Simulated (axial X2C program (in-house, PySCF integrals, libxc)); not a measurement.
# AtO⁻: from the spin-free to the two-component result

All values were computed with an in-house all-electron X2C program for linear molecules (integrals from PySCF). Spin-free means the one-electron spin-free X2C Hamiltonian; two-component (2c) means X2C with spin–orbit coupling and atomic mean-field two-electron Coulomb and Gaunt terms, so the difference of the two also holds small scalar two-electron terms. Basis: At dyall-acv3z [13s15p11d6f1g], O dyall-av3z [7s6p3d2f] (cores contracted in-house); Gaussian nuclei, density fitting, unrestricted open shells. Masses: At 209.987 u, O 15.995 u.

Spin-free state: M_S = 0, Λ = 0 (closed shell); fragments At- + O.

```json
{"level": "PBE0", "Re (Å)": "2.016", "ωe (cm⁻¹)": "581.3", "De (eV)": "1.484", "μ (D)": "-4.72"}
{"level": "HF", "Re (Å)": "2.012", "ωe (cm⁻¹)": "545.6", "De (eV)": "-1.406", "μ (D)": "-4.66"}
{"level": "B3LYP", "Re (Å)": "2.044", "ωe (cm⁻¹)": "547.9", "De (eV)": "1.579", "μ (D)": "-4.87"}
```

Dipoles are positive if O is the positive end and refer to the centre of mass.

Two-component determinant lowest at the distance of the search:

Ω = 0 (closed shell); fragments At- + O.

```
level  Re (Å)  ωe (cm⁻¹)  De (eV)  μ (D)
 PBE0   2.036      553.8    1.587  -5.05
   HF   2.028      525.7   -1.358  -4.94
B3LYP   2.068      519.1    1.693  -5.23
```

From the two tables, how do the constants change at the PBE0 level (2c against spin-free)?

At the PBE0 level Re increases by 0.020 Å and ωe decreases by 27.5 cm⁻¹; De is not compared, since the atomic limits differ or miss part of their spin–orbit lowering.

Occupations by symmetry block were frozen at the best pattern of an incomplete PBE0 search. Closed shells are restricted here (equal orbitals for both partners); the stretched side of such a curve lies too high. De is counted from the lowest determinant-based energies of the atoms at the same level, without counterpoise correction. In 2c an atomic determinant is not the ground J level, so De misses part of the atomic spin–orbit lowering. This holds for PBE0, B3LYP. The functionals have no current-density term, which raises determinants with orbital currents, atoms included. The highest occupied level of some functionals is positive through self-interaction error; at Hartree–Fock it is bound. Hartree–Fock gets electron affinities wrong, so its lowest charge split need not be the true one.

Cost: 6 timed runs behind this (inputs of 2 atoms) took 3.1 to 11 s of wall time each (median 6.5 s), on one thread (processor not recorded).
